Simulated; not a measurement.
Isolated molecules relaxed with PBE0-D4/def2-TZVP; ΔE leaves out vibrations. CBS: MP2 limit from def2 TZ/QZ plus the TZ coupled-cluster correction, frozen cores. For Ge outer-core shells are correlated without core-valence functions, which leaves a few kJ/mol of doubt a bond. Scalar relativity is left out up to krypton. Each species was taken in one conformer, which may not be the lowest.

`CB1C=C(F)[SiH2]1` + `[OH][Ge][SH]` → `C[O][Ge][SH]` + `FC1=CB[SiH2]1`  (substitution at a C–B bond)

```json
{"species": "`CB1C=C(F)[SiH2]1`", "CCSD/CBS(def2) energy (Eh)": "-531.34545"}
{"species": "`[OH][Ge][SH]`", "CCSD/CBS(def2) energy (Eh)": "-2550.28387"}
{"species": "`C[O][Ge][SH]`", "CCSD/CBS(def2) energy (Eh)": "-2589.51351"}
{"species": "`FC1=CB[SiH2]1`", "CCSD/CBS(def2) energy (Eh)": "-492.07345"}
```

(1) Work out ΔE.

Largest T1 diagnostic among the species: 0.015.

## Answers

(1) ΔE = (-2589.51351) + (-492.07345) − (-531.34545) − (-2550.28387) = 0.04236 Eh = +26.6 kcal/mol. CCSD(T)/CBS gives +26.4 kcal/mol.

In def2-TZVPP, CCSD(T) changes the Hartree–Fock value by +1.4 kcal/mol (the triples alone add −0.2 kcal/mol) and MP2 changes it by +2.8 kcal/mol.

Wall times of runs on species here (5 to 12 atoms): PBE0-D4/def2-TZVPP single point (4 runs), 2.2 to 4 s each; CCSD(T)/def2-TZVPP single point (4 runs), 26 s to 4.4 min each. They ran on 2 to 4 threads of Arm Neoverse V1 (where recorded). Some hosts were shared, so the times are rough. The program was a development build.
